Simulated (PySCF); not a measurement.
chloroform (CHCl$_{3}$), singlet, at a GFN2-xTB geometry; B3LYP/cc-pVDZ, IEF-PCM(dimethylsulfoxide) (PySCF).

The PySCF input:
```python
from pyscf import gto, scf, dft, solvent

mol = gto.M(
    atom='''
C    -0.00102295    0.00710830    0.48100116
H    -0.00334391    0.02323614    1.57233262
Cl    0.00925814    1.67396575   -0.11215631
Cl    1.44662035   -0.84673105   -0.07184825
Cl   -1.45532076   -0.83111035   -0.07825071
''',
    basis='cc-pvdz',
    verbose=4,
)

mf = dft.RKS(mol)
mf.xc = 'b3lyp'
mf = mf.PCM()
mf.with_solvent.method = 'IEF-PCM'
mf.with_solvent.eps = 46.826
mf.with_solvent.r_probe = 0.5
mf.kernel()
```

Question: Predict the main parts of the log of this PySCF run.

Answer: 
```
PySCF version 2.14.0

[INPUT] verbose = 4
[INPUT] num. atoms = 5
[INPUT] num. electrons = 58
[INPUT] charge = 0
[INPUT] spin (= nelec alpha-beta = 2S) = 0
[INPUT] symmetry False subgroup None
[INPUT] Mole.unit = angstrom
[INPUT] Symbol           X                Y                Z      unit          X                Y                Z       unit  Magmom
[INPUT]  1 C     -0.001022950000   0.007108300000   0.481001160000 AA   -0.001933095339   0.013432740211   0.908960457998 Bohr   0.0
[INPUT]  2 H     -0.003343910000   0.023236140000   1.572332620000 AA   -0.006319074085   0.043909940792   2.971278028520 Bohr   0.0
[INPUT]  3 Cl     0.009258140000   1.673965750000  -0.112156310000 AA    0.017495349023   3.163336809402  -0.211944709042 Bohr   0.0
[INPUT]  4 Cl     1.446620350000  -0.846731050000  -0.071848250000 AA    2.733716267722  -1.600089785665  -0.135773515029 Bohr   0.0
[INPUT]  5 Cl    -1.455320760000  -0.831110350000  -0.078250710000 AA   -2.750157659794  -1.570570940791  -0.147872410953 Bohr   0.0

nuclear repulsion = 263.971147983023
number of shells = 23
number of NR pGTOs = 156
number of NR cGTOs = 73
basis = cc-pvdz
ecp = {}

******** <class 'pyscf.solvent._attach_solvent.PCMRKS'> ********
method = PCMRKS
initial guess = minao
damping factor = 0
level_shift factor = 0
DIIS = <class 'pyscf.scf.diis.CDIIS'>
diis_start_cycle = 1
diis_space = 8
diis_damp = 0
SCF conv_tol = 1e-09
SCF conv_tol_grad = None
SCF max_cycles = 50
direct_scf = True
direct_scf_tol = 1e-13
XC library pyscf.dft.libxc version 7.1.2
    S. Lehtola, C. Steigemann, M. J. T. Oliveira, and M. A. L. Marques,  SoftwareX 7, 1–5 (2018)
XC functionals = b3lyp
    P. J. Stephens, F. J. Devlin, C. F. Chabalowski, and M. J. Frisch,  J. Phys. Chem. 98, 11623 (1994)
radial grids:
    Treutler-Ahlrichs [JCP 102, 346 (1995); DOI:10.1063/1.469408] (M4) radial grids

becke partition: Becke, JCP 88, 2547 (1988); DOI:10.1063/1.454033
pruning grids: <function nwchem_prune>
grids dens level: 3
symmetrized grids: False
atomic radii adjust function: <function treutler_atomic_radii_adjust>
small_rho_cutoff = 0
******** <class 'pyscf.solvent.pcm.PCM'> (In testing) ********

WARN: PCM is an experimental feature. It is still in testing.
Features and APIs may be changed in the future.

lebedev_order = 29 (302 grids per sphere)
eps = 46.826
frozen = False
Set gradient conv threshold to 3.16228e-05
Initial guess from minao.
tot grids = 80568
PCM E_diel = -4.16364818164003e-05
Solvent Energy = -4.16364818164003e-05
init E= -1419.74703292478
  HOMO = -0.329678966695574  LUMO = -0.0519208994349487  gap/eV = 7.55818
PCM E_diel = -0.00363227737561337
Solvent Energy = -0.00363227737561337
cycle= 1 E= -1419.28402597647  delta_E= 0.463  |g|= 0.488  |ddm|= 2.14
  HOMO = -0.295879436332279  LUMO = -0.07224517491355  gap/eV = 6.08540
PCM E_diel = -0.00248923567486331
Solvent Energy = -0.00248923567486331
cycle= 2 E= -1419.14086260245  delta_E= 0.143  |g|= 0.934  |ddm|= 1.05
  HOMO = -0.302366123775113  LUMO = -0.0257394896478247  gap/eV = 7.52739
PCM E_diel = -0.00150104997265027
Solvent Energy = -0.00150104997265027
cycle= 3 E= -1419.34692172098  delta_E= -0.206  |g|= 0.0398  |ddm|= 0.66
  HOMO = -0.312140937619616  LUMO = -0.0329563522742102  gap/eV = 7.59700
PCM E_diel = -0.00156372049826063
Solvent Energy = -0.00156372049826063
cycle= 4 E= -1419.3472818564  delta_E= -0.00036  |g|= 0.0153  |ddm|= 0.0591
  HOMO = -0.30998720512307  LUMO = -0.0301456445091008  gap/eV = 7.61488
PCM E_diel = -0.00156224774084354
Solvent Energy = -0.00156224774084354
cycle= 5 E= -1419.34734413322  delta_E= -6.23e-05  |g|= 0.0014  |ddm|= 0.0157
  HOMO = -0.310001745695751  LUMO = -0.0301135852901808  gap/eV = 7.61614
PCM E_diel = -0.00156526334553167
Solvent Energy = -0.00156526334553167
cycle= 6 E= -1419.34734466206  delta_E= -5.29e-07  |g|= 0.000228  |ddm|= 0.00157
  HOMO = -0.310013126129542  LUMO = -0.0301275396645173  gap/eV = 7.61607
PCM E_diel = -0.00156414975588548
Solvent Energy = -0.00156414975588548
cycle= 7 E= -1419.34734467847  delta_E= -1.64e-08  |g|= 4.75e-05  |ddm|= 0.000311
  HOMO = -0.310013714182102  LUMO = -0.0301288210944741  gap/eV = 7.61606
PCM E_diel = -0.00156449195727362
Solvent Energy = -0.00156449195727362
cycle= 8 E= -1419.34734467917  delta_E= -7.02e-10  |g|= 8.6e-06  |ddm|= 6.85e-05
  HOMO = -0.310013478867131  LUMO = -0.0301279398601118  gap/eV = 7.61607
PCM E_diel = -0.00156440042357738
Solvent Energy = -0.00156440042357738
Extra cycle  E= -1419.34734467919  delta_E= -2.25e-11  |g|= 5.09e-06  |ddm|= 1.31e-05
converged SCF energy = -1419.34734467919
```
